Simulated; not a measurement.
Reactions of CH$_{9}$NSSi$_{2}$, SMILES `NC[SiH]([SiH3])S`.

Computed with an electronic-structure code on PBE0-D4/def2-TZVP structures; ΔE is electronic, products minus reactants. CBS: MP2 limit from def2 TZ/QZ plus the TZ coupled-cluster correction, frozen cores. This one scheme is used for every species. DFT in def2-TZVPP. For Ge, Se outer-core shells are correlated without core-valence functions, which leaves a few kJ/mol of doubt a bond. Scalar relativity is left out up to krypton. Each species was taken in one conformer, which may not be the lowest.

| reaction | HF/CBS(def2) (eV) | MP2/CBS(def2) (eV) | ωB97M-V (eV) | B2PLYP (eV) | CCSD(T)/CBS(def2) (eV) |
| --- | --- | --- | --- | --- | --- |
| `NC[SiH]([SiH3])S` + `BNCC` → `BN[SiH]([SiH3])S` + `CCCN` | -0.97 | -0.91 | -0.85 | -0.86 | -0.88 |
| `NC[SiH]([SiH3])S` + H–F → `F[SiH3]` + `NC[SiH2]S` | -1.71 | -1.28 | -1.31 | -1.39 | -1.24 |
| `NC[SiH]([SiH3])S` + `N[SiH3]` → `N[SiH2][SiH3]` + `NC[SiH2]S` | 0.01 | 0.12 | 0.09 | 0.07 | 0.09 |
| `NC[SiH]([SiH3])S` + `OCS[SiH3]` → `[SiH3]OCS[SiH3]` + `NC[SiH2]S` | -1.13 | -0.86 | -0.83 | -0.86 | -0.80 |
| `NC[SiH]([SiH3])S` + `O[SiH2][SeH]` → `O[SiH2][Se][SiH3]` + `NC[SiH2]S` | -0.76 | -0.74 | -0.65 | -0.64 | -0.64 |
| `NC[SiH]([SiH3])S` + `OCF` → `NCOCF` + `[SiH3][SiH2]S` | 0.19 | 0.49 | 0.39 | 0.33 | 0.42 |
| `NC[SiH]([SiH3])S` + `C=C[Si](O)(O)O` → `C=C[Si](O)(O)O[SiH3]` + `NC[SiH2]S` | -1.39 | -1.06 | -1.03 | -1.07 | -1.01 |
| `NC[SiH]([SiH3])S` + `FC1CC1` → `F[SiH]([SiH3])S` + `NCC1CC1` | -2.15 | -2.19 | -1.99 | -2.06 | -2.09 |
| `NC[SiH]([SiH3])S` + `[SiH3]P` → `NC[SiH2]P` + `[SiH3][SiH2]S` | 0.04 | 0.09 | 0.09 | 0.08 | 0.08 |
| `NC[SiH]([SiH3])S` + `[OH][Ge][OH]` → `[OH][Ge][O][SiH3]` + `NC[SiH2]S` | -1.42 | -1.11 | -1.07 | -1.13 | -1.05 |

Largest T1 diagnostic: 0.015, for `[OH][Ge][OH]`.

Wall-clock times of runs on species here (2 to 15 atoms): PBE0-D4/def2-TZVPP single point (25 runs), 0.15 to 7.5 s each on 2 to 4 threads, plus one NVIDIA H100 GPU for 2 of the runs; PBE0-D4/def2-TZVP vibrational analysis (16 runs), 1.2 s to 3.7 min each on 2 to 4 threads. They ran on various AMD EPYC, Arm Neoverse and Intel Xeon processors (where recorded). Some hosts and some GPUs were shared with other jobs. The program was a development build.
